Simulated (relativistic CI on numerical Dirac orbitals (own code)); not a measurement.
**Inner-shell lines of Pr LV**

These numbers are calculated, not measured: Dirac-Coulomb-Breit CI, orbitals from a KLI potential per configuration, a model potential for QED, valence Slater integrals scaled by 0.9 (own radial code, finite nucleus).

CI space: 1s²2s²2p, 1s2s²2p², 1s2s²2p3p, 1s²2s2p², 1s2s2p³, 1s2s2p²3p. Levels of other configurations are missing.

The table holds the strongest lines. The upper levels have an inner-shell vacancy. Auger decay, open to those above the ionisation limit, is not computed, and radiative decays to configurations outside the model are missing too. Absolute energies can be off by a few tenths of a per cent, and at this charge the scaling can make term splittings too narrow, so close lines can change order. LS names give the leading component, which can be well under half, for lower levels too. Brackets number the levels in order of energy.

| E (eV) | Upper | Lower | A (s⁻¹) | gA (s⁻¹) |
| --- | --- | --- | --- | --- |
| 36056.6 | 1s2s2p³ ⁴P°5/2 [16] | 1s²2s2p² ²D5/2 [5] | 2.70e+15 | 1.62e+16 |
| 36087.8 | 1s2s2p³ ⁴P°5/2 [16] | 1s²2s2p² ⁴P3/2 [4] | 3.46e+15 | 2.07e+16 |
| 36087.8 | 1s2s2p³ ⁴D°7/2 [24] | 1s²2s2p² ⁴P5/2 [8] | 4.36e+15 | 3.49e+16 |
| 36096.4 | 1s2s2p³ ⁴P°3/2 [28] | 1s²2s2p² ²S1/2 [9] | 4.36e+15 | 1.74e+16 |
| 36099.3 | 1s2s²2p² ⁴P3/2 [12] | 1s²2s²2p ²P°3/2 [3] | 2.53e+15 | 1.01e+16 |
| 36107.3 | 1s2s²2p² ⁴P1/2 [11] | 1s²2s²2p ²P°1/2 [1] | 6.79e+15 | 1.36e+16 |
| 36107.6 | 1s2s²2p² ²D5/2 [13] | 1s²2s²2p ²P°3/2 [3] | 4.57e+15 | 2.74e+16 |
| 36116.2 | 1s2s2p³ ²D°3/2 [30] | 1s²2s2p² ²P3/2 [10] | 4.16e+15 | 1.66e+16 |
| 36116.3 | 1s2s2p³ ⁴D°3/2 [17] | 1s²2s2p² ²D5/2 [5] | 3.02e+15 | 1.21e+16 |
| 36125.2 | 1s2s2p³ ⁴S°3/2 [25] | 1s²2s2p² ⁴P5/2 [8] | 3.35e+15 | 1.34e+16 |
| 36127.4 | 1s2s²2p² ²P1/2 [14] | 1s²2s²2p ²P°3/2 [3] | 4.66e+15 | 9.32e+15 |
| 36146.4 | 1s2s2p³ ²D°5/2 [32] | 1s²2s2p² ²P3/2 [10] | 2.61e+15 | 1.56e+16 |
| 36187.5 | 1s2s2p³ ²P°3/2 [19] | 1s²2s2p² ²D5/2 [5] | 2.98e+15 | 1.19e+16 |
| 36602.5 | 1s2s2p³ ⁴D°7/2 [24] | 1s²2s2p² ²D5/2 [5] | 2.70e+15 | 2.16e+16 |
| 36606.8 | 1s2s2p³ ⁶S°5/2 [23] | 1s²2s2p² ⁴P3/2 [4] | 2.49e+15 | 1.49e+16 |
| 36625.2 | 1s2s2p³ ⁴D°3/2 [17] | 1s²2s2p² ⁴P1/2 [2] | 7.63e+15 | 3.05e+16 |
| 36649.8 | 1s2s2p³ ²P°3/2 [35] | 1s²2s2p² ²S1/2 [9] | 4.01e+15 | 1.60e+16 |
| 36652.0 | 1s2s2p³ ²S°1/2 [29] | 1s²2s2p² ²P1/2 [6] | 7.89e+15 | 1.58e+16 |
| 36655.7 | 1s2s2p³ ²D°3/2 [30] | 1s²2s2p² ²D3/2 [7] | 8.73e+15 | 3.49e+16 |
| 36659.7 | 1s2s²2p² ⁴P5/2 [20] | 1s²2s²2p ²P°3/2 [3] | 2.51e+15 | 1.50e+16 |
| 36660.8 | 1s2s²2p² ²P1/2 [14] | 1s²2s²2p ²P°1/2 [1] | 9.59e+15 | 1.92e+16 |
| 36661.1 | 1s2s2p³ ²P°1/2 [18] | 1s²2s2p² ⁴P1/2 [2] | 8.50e+15 | 1.70e+16 |
| 36668.2 | 1s2s2p³ ²D°5/2 [26] | 1s²2s2p² ²D5/2 [5] | 9.57e+15 | 5.74e+16 |
| 36670.7 | 1s2s2p³ ⁴P°5/2 [34] | 1s²2s2p² ⁴P5/2 [8] | 7.00e+15 | 4.20e+16 |
| 36671.1 | 1s2s2p³ ⁴S°3/2 [25] | 1s²2s2p² ⁴P3/2 [4] | 1.10e+16 | 4.40e+16 |
| 36681.4 | 1s2s²2p² ²D3/2 [15] | 1s²2s²2p ²P°1/2 [1] | 8.63e+15 | 3.45e+16 |
| 36682.9 | 1s2s2p³ ²D°3/2 [31] | 1s²2s2p² ²P1/2 [6] | 3.98e+15 | 1.59e+16 |
| 36686.0 | 1s2s2p³ ²D°5/2 [32] | 1s²2s2p² ²D3/2 [7] | 2.91e+15 | 1.75e+16 |
| 36686.0 | 1s2s2p³ ⁴P°3/2 [28] | 1s²2s2p² ²D5/2 [5] | 5.40e+15 | 2.16e+16 |
| 36687.9 | 1s2s2p³ ²P°1/2 [36] | 1s²2s2p² ²P3/2 [10] | 1.25e+16 | 2.50e+16 |
| 36701.7 | 1s2s²2p² ²P3/2 [21] | 1s²2s²2p ²P°3/2 [3] | 1.38e+16 | 5.52e+16 |
| 36703.5 | 1s2s2p³ ⁴P°1/2 [27] | 1s²2s2p² ⁴P3/2 [4] | 6.35e+15 | 1.27e+16 |
| 36717.2 | 1s2s2p³ ²P°3/2 [37] | 1s²2s2p² ²P3/2 [10] | 6.47e+15 | 2.59e+16 |
| 36721.7 | 1s2s²2p² ²S1/2 [22] | 1s²2s²2p ²P°3/2 [3] | 7.03e+15 | 1.41e+16 |
| 36724.7 | 1s2s2p³ ²P°3/2 [35] | 1s²2s2p² ⁴P5/2 [8] | 9.88e+15 | 3.95e+16 |

Cost: the calculation behind this needed 0.41 s (wall time) on one thread (processor not recorded).
